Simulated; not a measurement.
Q: Hs25+, 83 electrons, occupied as [Xe] 4f14 5d10 5f(5/2: 4, 7/2: 0) 6s1 (not the ground configuration). Calculated with a radial shooting solver on a logarithmic mesh with Libxc functionals: Dirac Kohn-Sham, PBE, spin-unpolarised, spherical densities, finite nucleus; Fermi nuclear charge, rms radius 5.97 fm (estimated from 0.836 A^(1/3) + 0.57 fm).

Spin-orbit splittings of the eigenvalues, e(l+1/2) - e(l-1/2), with zeta = 2 splitting/(2l+1) and mean radii in bohr:

| shell | occ. | splitting (eV) | zeta (eV) | <r> j=l-1/2 | <r> j=l+1/2 |
|---|---|---|---|---|---|
| 2p | 6 | 8832 | 5888 | 0.03387 | 0.04655 |
| 3p | 6 | 2118 | 1412 | 0.1056 | 0.1282 |
| 3d | 10 | 378.5 | 151.4 | 0.1095 | 0.1157 |
| 4p | 6 | ? | ? | 0.2399 | 0.2813 |
| 4d | 10 | 100.7 | 40.27 | 0.2729 | 0.2841 |
| 4f | 14 | 29.36 | 8.389 | 0.2634 | 0.2686 |
| 5p | 6 | 176.3 | 117.5 | 0.4874 | 0.5603 |
| 5d | 10 | 27.74 | 11.10 | 0.5846 | 0.6041 |
| 5f | 4 | 6.887 | 1.968 | 0.6514 | 0.6603 |

Estimate the 4p splitting.

A: 598.0 eV (zeta = 398.7 eV).

The calculation behind this took 0.19 s of wall time on one thread (processor not recorded).
